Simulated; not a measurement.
Db2+, 103 electrons, occupied as [Rn] 5f14 6d2 7p1 (not the ground configuration). All-electron calculation, scalar-relativistic Kohn-Sham, PBE, spin-polarised, spherical densities, finite nucleus; open shells are filled with parallel spins first (spin-orbit coupling, left out, can overturn this in heavy ions); Fermi nuclear charge, rms radius 5.96 fm (estimated from 0.836 A^(1/3) + 0.57 fm). Program: a radial shooting solver on a logarithmic mesh with Libxc functionals. Some entries of the table are withheld. Estimate them.

orbital,occ.,eigenvalue (eV),<1/r> (bohr^-1)
1s up,1,-161648.1,159.7
1s down,1,-161648.1,159.7
2s up,1,-31918.56,37.73
2s down,1,-31918.51,37.73
2p up,3,-25022.23,28.72
2p down,3,-25022.18,28.72
3s up,1,-8403.766,13.66
3s down,1,-8403.754,13.66
3p up,3,-6543.404,11.20
3p down,3,-6543.392,11.20
3d up,5,-5252.836,10.19
3d down,5,-5252.808,10.19
4s up,1,-2318.286,5.990
4s down,1,-2318.250,5.990
4p up,3,-1714.307,5.039
4p down,3,-1714.273,5.039
4d up,5,-1222.397,4.531
4d down,5,-1222.357,4.531
4f up,7,-741.3884,4.187
4f down,7,-741.3525,4.187
5s up,1,-570.1163,2.803
5s down,1,-570.0300,2.803
5p up,3,-373.4240,2.345
5p down,3,-373.3550,2.345
5d up,5,-200.6352,1.982
5d down,5,-200.5662,1.983
6s up,1,-103.3736,1.206
6s down,1,-102.8436,1.211
6p up,3,-56.4951,0.9225
6p down,3,-55.4210,0.9305
5f up,7,-42.9539,1.464
5f down,7,-42.6742,1.471
6d up,2,-20.7891,(1)
6d down,0,-19.0398,(2)
7p up,1,-14.1777,(3)

Answer. 
(1) 6d up <1/r> (bohr^-1): 0.5937
(2) 6d down <1/r> (bohr^-1): 0.6021
(3) 7p up <1/r> (bohr^-1): 0.3471

The calculation behind this needed 0.47 s of wall time on one thread (processor not recorded).
